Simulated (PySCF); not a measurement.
CH$_{2}$NO, charge +1, singlet, at a GFN2-xTB geometry.

Input for PySCF:
```python
from pyscf import gto, scf, dft

mol = gto.Mole()
mol.atom = '''
    N    -1.10115798    0.01988059   -0.05087399
    C     0.14673069   -0.00264911    0.00677902
    O     1.26458833   -0.02283120    0.05842455
    H    -1.63107822    0.89621965   -0.02770100
    H    -1.65790664   -0.83683948   -0.12425157
'''
mol.basis = 'pcseg-1'
mol.charge = 1
mol.verbose = 3
mol.build()

mf = dft.RKS(mol)
mf.xc = 'tpss'
mf.kernel()
mf.analyze()
```

What is the computed HOMO-LUMO gap (TPSS/pcseg-1 in PySCF)?

6.30 eV

What is the computed number of basis functions (TPSS/pcseg-1)?

52

Give the total energy at the level TPSS/pcseg-1.

-168.9595 Eh
